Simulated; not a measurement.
Reactions of CH7AlOSSi (`C[Si](O)([AlH2])S`).

Gas-phase electronic energies from the program, PBE0-D4/def2-TZVP geometries. CCSD(T)/CBS adds triple-zeta CCSD(T) − MP2 to the extrapolated MP2 energy (def2 sets, frozen cores). This one scheme is used for every species. Double bonds are as drawn, so ΔE can hold a change between cis and trans. DFT in def2-TZVPP. B3LYP here is the variant with VWN-RPA as its local correlation; programs differ in this. One conformer a species, not always the lowest. Close contacts that the SMILES don't draw, and that count in the energies: S···Al 2.50 Å in `C[Si](O)([AlH2])S`; S···Al 2.49 Å in `O[SiH]([AlH2])S`; Al···S 2.63 Å in `C[SiH](S)[AlH][OH]`; S···Al 2.50 Å in `[AlH2][O]CS[SiH3]`.

| reaction | B3LYP-D4 (kcal/mol) | ωB97M-V (kcal/mol) | CCSD(T)/CBS(def2) (kcal/mol) |
| --- | --- | --- | --- |
| `C[Si](O)([AlH2])S` → `C[Si]O` + `[AlH2][SH]` | 31.5 | 31.3 | 32.6 |
| `C[Si](O)([AlH2])S` + `NCF` → `FC[NH][AlH2]` + `C[SiH](O)S` | -21.6 | -21.8 | -22.2 |
| `C[Si](O)([AlH2])S` + `C[SiH2]N[SiH3]` → `O[SiH]([AlH2])S` + `C[SiH2]N(C)[SiH3]` | 21.8 | 22.7 | 22.6 |
| `C[Si](O)([AlH2])S` + `[OH][AlH2]` → `[AlH2][O][AlH2]` + `C[SiH](O)S` | -38.7 | -38.5 | -38.8 |
| `C[Si](O)([AlH2])S` + `C/C=C/S` → `C/C=C\[S][AlH2]` + `C[SiH](O)S` | -25.0 | -28.0 | -27.9 |
| `C[Si](O)([AlH2])S` + HCl → `C[Si](O)(S)Cl` + `[AlH3]` | -25.4 | -26.3 | -25.5 |
| `C[Si](O)([AlH2])S` → `C[SiH](S)[AlH][OH]` | -6.5 | -6.1 | -7.2 |
| `C[Si](O)([AlH2])S` → `[AlH2][O]CS[SiH3]` | 20.6 | 21.8 | 21.8 |
| `C[Si](O)([AlH2])S` → `[AlH2][CH](S)O[SiH3]` | 48.4 | 50.1 | 50.7 |
| `C[Si](O)([AlH2])S` + `[CH3][AlH2]` → `C[SiH](O)S` + `[AlH2][CH2][AlH2]` | -4.8 | -5.8 | -6.2 |

Largest T1 diagnostic: 0.014, for `C[Si]O`.

Wall-clock times of runs on species here (2 to 16 atoms): PBE0-D4/def2-TZVPP single point (21 runs), 0.2 to 4.9 s each on 2 to 4 threads, plus one NVIDIA H100 GPU for one of the runs; PBE0-D4/def2-TZVP vibrational analysis (17 runs), 1.5 s to 3.7 min each on 2 to 4 threads, plus one NVIDIA H100 GPU for one of the runs. They ran on various AMD EPYC, Arm Neoverse and Intel Xeon processors (where recorded). Some hosts and some GPUs were shared, and the program was a development build.
